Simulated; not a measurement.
Reactions of CH4S2Si (`CS[Si]S`).

Isolated molecules relaxed with PBE0-D4/def2-TZVP; ΔE leaves out vibrations. CCSD(T)/CBS is the MP2 limit (def2-TZVPP, def2-QZVPP) plus CCSD(T) − MP2 in def2-TZVPP, frozen cores. Small cases extrapolate CCSD(T) itself. def2 core potentials past Kr. For In outer-core shells are correlated without core-valence functions, which leaves a few kJ/mol of doubt a bond. One conformer a species, not always the lowest. Close contacts that the SMILES don't draw, and that count in the energies: S···Si 2.66 Å in `C1[SiH2]SS1`.

Question: Order these by ΔE at CCSD(T)/CBS, lowest first. (Best estimate.)
A. `CS[Si]S` → `C1[SiH2]SS1`
B. `CS[Si]S` + `[NH2][In]([Cl])[Cl]` → `CS[Si]N` + `[SH][In]([Cl])[Cl]`
C. `CS[Si]S` + silanol → `[SiH3]O[Si]S` + CH₃SH
D. `CS[Si]S` + CH₃SH → `CS[Si]SC` + H₂S
E. `CS[Si]S` + `CO[SiH3]` → `CCO[SiH3]` + `S[Si]S`
F. `CS[Si]S` + NH₃ → `N[Si]S` + CH₃SH

Answer: B (-75.3 kJ/mol), C (-31.4 kJ/mol), E (-22.3 kJ/mol), F (+1.9 kJ/mol), D (+21.5 kJ/mol), A (+41.3 kJ/mol).

Largest T1 diagnostic: 0.015, for `S[Si]S`.

Extrapolated directly: `CS[Si]S` + NH₃ → `N[Si]S` + CH₃SH.

Wall-clock times of runs on species here (3 to 12 atoms): PBE0-D4/def2-TZVPP single point (15 runs), 0.25 to 4.7 s each; PBE0-D4/def2-TZVP vibrational analysis (13 runs), 2.9 s to 2.7 min each. They ran on 2 to 4 threads of various AMD EPYC, Arm Neoverse and Intel Xeon processors (where recorded). Some hosts were shared, and the program was a development build.
